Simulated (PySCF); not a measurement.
# Does the structure fit the spectrum?

A compound C6H5F5O gives the data below (simulated from a calculation) and was assigned the structure `C=C(O/C=C\C(F)(F)F)C(F)F`.

¹³C{¹H} NMR (computed): δ 168.0 (C), 135.4 (C), 87.9 (C), 35.8 (CH2, 2C), 31.4 (CH).

¹H NMR (300 MHz, computed): δ 2.97 (m, 2H), 2.87 (m, 1H), 2.87 (m, 2H).

- NMR shieldings at PBE0/pcSseg-1/GIAO
- geometry from GFN2-xTB
- program: PySCF 2.14
- non-relativistic Hamiltonian, single conformer, rapidly exchanging positions averaged, gas phase

Referencing at the same level of theory: TMS for ¹H, ¹³C.

(1) Compare with the shifts computed for the proposed structure, pairing carbons in order of shift.

(2) Which isomer fits?

Results:

(1) Atoms are numbered as in `[CH2:1]=[C:2]([O:3]/[CH:4]=[CH:5]\[C:6]([F:7])([F:8])[F:9])[CH:10]([F:11])[F:12]` (H(Xn): hydrogen on atom n).

```json
{"atom": "C2", "computed for proposal": "165.6", "given list": "168.0", "difference": "-2.4"}
{"atom": "C4", "computed for proposal": "153.4", "given list": "135.4", "difference": "+18.0"}
{"atom": "C6", "computed for proposal": "132.0", "given list": "87.9", "difference": "+44.1"}
{"atom": "C10", "computed for proposal": "118.2", "given list": "35.8", "difference": "+82.4"}
{"atom": "C5", "computed for proposal": "110.6", "given list": "35.8", "difference": "+74.8"}
{"atom": "C1", "computed for proposal": "96.1", "given list": "31.4", "difference": "+64.7"}
```

The rms difference is 56.0 ppm and the largest +82.4 ppm at C10 (allylic sp3 CH bonded to 2 F). The proposal also would give 6 carbon signals, not 5. The carbon types in order of shift don't match either: C, CH, C, CH, CH, CH2 for the proposal against C, C, C, CH2, CH2, CH in the data. The proposal doesn't fit.

(2) `O=C(F)[C@]1(F)C[C@@H](C(F)(F)F)C1`.

Carbon types of the structure: 3 × C, 1 × CH, 2 × CH2, which accounts for all hydrogens. δC 168.0: carbonyl carbon. δC 135.4: CF3 carbon; 3 electronegative neighbours deshield it. δC 87.9: fully substituted sp3 carbon bonded to F, α to a carbonyl; pulled downfield by the heteroatom. δC 35.8: sp3 CH2 in a ring; saturated and bonded to C and H only.

This is the structure that produced the data.

Splittings by ¹⁹F in the carbon and heteronuclear signals aren't shown, as no couplings were computed. Shifts are as computed. Against solution values, carbons near 30 ppm lie about +3 ppm off and those near 130 ppm about +5 ppm. Of 1211 compounds with measured shifts, 218 miss one by over three times the rms of a fit or turn the order of signals round; such compounds aren't used in these exercises. Multiplicities follow the n + 1 count of equivalent neighbours, as no J values were calculated; m marks all less simple cases, F and P coupling included.

Timing: of two timed runs behind this (PBE0/pcSseg-1 NMR shielding; inputs of 17 atoms), the shorter took 1.8 min of wall time and the longer 2.1 min, on one thread (processor not recorded).
